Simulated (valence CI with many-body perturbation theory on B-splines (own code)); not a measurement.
Which ion has this spectrum?

A relativistic CI+MBPT calculation for an atom or ion with 31 electrons gives these levels (eV):

```
  J  Parity       E     g
1/2     odd     0.0  0.64
1/2    even   205.1  2.02
3/2     odd   866.3  1.32
3/2    even  1045.4  1.61
5/2    even  1061.2  1.32
3/2    even  1080.3  1.02
1/2    even  1083.5  1.30
3/2    even  1166.8  0.80
3/2     odd  1284.5  1.30
5/2    even  1321.7  1.19
3/2     odd  1330.3  0.51
5/2     odd  1345.9  1.01
1/2     odd  1368.7  0.42
3/2     odd  1373.7  1.23
```

The energies are calculated, and their last digits are not significant.

**Question.** Which is it?
A. Bh76+
B. Mt78+
C. Nh82+
D. Ds79+

**Answer.** D. Ds79+, ground level (4s^2 4p1/2) J=1/2.

The run behind this took 2 min of wall time on one thread of Arm Neoverse V1. The host was shared with other jobs, which can slow a run.
